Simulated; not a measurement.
Values are calculated unless marked as measured or tabulated.
All-electron atom: the californium ion Cf+ in [Hg] 5f10 6p5.75 7s1 7p0.25 (fractional occupations, a model configuration).

Code: a radial shooting solver on a logarithmic mesh with Libxc functionals. Model: scalar-relativistic Kohn-Sham, PBE, spin-polarised, spherical densities, finite nucleus; open shells are filled with parallel spins first (spin-orbit coupling, left out, can overturn this in heavy ions); Fermi nuclear charge, rms radius 5.84 fm (estimated from 0.836 A^(1/3) + 0.57 fm).

Energy parts (eV):
total: -895596.82
kinetic: 1082571.54
electron-nucleus: -2293452.19
Hartree: 329699.23
exchange-correlation: -14415.39

Orbitals (lengths in bohr, moments of r in powers of bohr; <r^-3> diverges for s and p1/2):
orbital	occ.	eigenvalue (eV)	<r^4>	<1/r>	<r^-3>
1s up	1	-135494.1	1.389e-07	138.0	-
1s down	1	-135494.0	1.389e-07	138.0	-
2s up	1	-25975.40	0.00001841	32.58	-
2s down	1	-25975.38	0.00001840	32.58	-
2p up	3	-21075.70	0.00001794	26.21	62450
2p down	3	-21075.67	0.00001794	26.21	62450
3s up	1	-6695.081	0.0006471	11.93	-
3s down	1	-6694.565	0.0006470	11.94	-
3p up	3	-5354.464	0.0008122	10.16	15530
3p down	3	-5353.916	0.0008121	10.17	15530
3d up	5	-4300.444	0.0006331	9.355	1622
3d down	5	-4300.011	0.0006329	9.355	1623
4s up	1	-1772.380	0.01265	5.229	-
4s down	1	-1772.042	0.01265	5.228	-
4p up	3	-1335.444	0.01816	4.521	4223
4p down	3	-1335.162	0.01816	4.520	4222
4d up	5	-934.1576	0.02241	4.080	407.2
4d down	5	-933.8423	0.02239	4.080	407.1
4f up	7	-523.2492	0.02338	3.741	93.37
4f down	7	-522.7505	0.02333	3.742	93.36
5s up	1	-409.9199	0.2111	2.405	-
5s down	1	-408.3463	0.2099	2.410	-
5p up	3	-271.0584	0.3558	2.052	1067
5p down	3	-269.0425	0.3536	2.056	1073
5d up	5	-135.4910	0.6959	1.719	85.77
5d down	5	-133.1034	0.6928	1.723	86.33
5f up	7	-13.1124	6.805	1.145	9.736
5f down	3	-10.6859	7.766	1.134	9.600
6s up	1	-65.1475	5.138	1.020	-
6s down	1	-62.8053	5.251	1.014	-
6p up	3	-32.8714	14.05	0.7871	161.3
6p down	2.75	-31.0110	14.57	0.7792	156.7
6d up	0	-7.7544	175.4	0.4440	4.639
6d down	0	-6.4605	181.6	0.4378	4.414
7s up	1	-10.4089	276.1	0.3578	-
7s down	0	-9.1785	276.2	0.3570	-
7p up	0.25	-5.8533	1011	0.2570	14.72

The highest occupied level is 7p up at -5.853 eV. The configuration is held as typed, so some empty levels lie below it. The density falls to 0.001 e/bohr^3 at r = 4.57 bohr. The electron density at the nucleus is 1.149e+07 e/bohr^3 (large components only). Spin moment in Bohr magnetons: 5.5. Summed over all electrons, <r^2> = 73.51 bohr^2, which gives a Langevin (diamagnetic) susceptibility term of -58.2 x 10^-6 cm^3/mol. The spin density at the nucleus is 278.2 e/bohr^3 (1s 0.3, 2s -1.7, 3s -16.1, 4s 15.8, 5s -56.6, 6s 39.4, 7s 297.2).

Timing: the calculation behind this needed 0.43 s on one thread (processor not recorded).
